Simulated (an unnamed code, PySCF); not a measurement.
Energy difference 3 R1 + R2 → 3 P1 + P2, each structure at its B3LYP-D3(BJ)/def2-TZVP stationary point, reached from a drawn start (curvature not checked).
R1, H2O (SMILES O) (charge 0, multiplicity 1):
| atom | x (Å) | y (Å) | z (Å) |
|---|---|---|---|
| O | 0.0000 | 0.0000 | 0.3896 |
| H | 0.0000 | 0.7650 | -0.1949 |
| H | 0.0000 | -0.7650 | -0.1949 |
P1, NH3 (SMILES N) (charge 0, multiplicity 1):
| atom | x (Å) | y (Å) | z (Å) |
|---|---|---|---|
| N | 0.0000 | 0.0000 | 0.2791 |
| H | 0.0000 | 0.9428 | -0.0931 |
| H | 0.8165 | -0.4714 | -0.0931 |
| H | -0.8165 | -0.4714 | -0.0931 |
R2, B3H6N3 (SMILES B1NBNBN1) (charge 0, multiplicity 1, Z-matrix in Å and degrees):
```
N
H 1 1.0068
B 1 1.4276 2 118.53
N 3 1.4276 1 117.06 2 180.00
H 4 1.0068 3 118.53 1 180.00
B 1 1.4276 2 118.53 3 180.00
N 6 1.4276 1 117.06 2 180.00
H 7 1.0068 6 118.53 1 180.00
B 7 1.4276 8 118.53 6 180.00
H 3 1.1926 1 121.47 2 0.00
H 6 1.1926 7 121.47 8 0.00
H 9 1.1926 7 121.47 8 0.00
```
P2, B3H3O3 (SMILES B1OBOBO1) (charge 0, multiplicity 1):
```xyz
9

B      1.380     0.000     0.000
H      2.565     0.000     0.000
O      0.686     1.187     0.000
B     -0.690     1.195     0.000
H     -1.283     2.222     0.000
O     -1.371     0.000     0.000
B     -0.690    -1.195     0.000
H     -1.283    -2.222     0.000
O      0.686    -1.187     0.000
```

P less R. No zero-point or thermal terms.

Frozen-core correlation throughout.

Run with the unnamed code (Gaussian basis) for Hartree–Fock, density functionals and correlated methods; PySCF for the D3/D4 terms. All values are computed, each at the level named.

PBE/def2-TZVPP gives -0.679 eV for the reaction energy.

Where do these levels fall relative to PBE: PBE-D3(BJ)/def2-TZVPP, r2SCAN/def2-TZVPP, PBE0/def2-TZVPP, wB97M-V/def2-TZVPP, B2PLYP/def2-TZVPP, MP2/cc-pVQZ, CCSD(T)/cc-pVTZ.

PBE-D3(BJ)/def2-TZVPP 0.064; r2SCAN/def2-TZVPP -0.185; PBE0/def2-TZVPP -0.039; wB97M-V/def2-TZVPP -0.169; B2PLYP/def2-TZVPP -0.237; MP2/cc-pVQZ -0.086; CCSD(T)/cc-pVTZ -0.289 eV. 1 of 7 lie above PBE; the widest gap is to CCSD(T)/cc-pVTZ.

The unnamed code is a first-principles code.
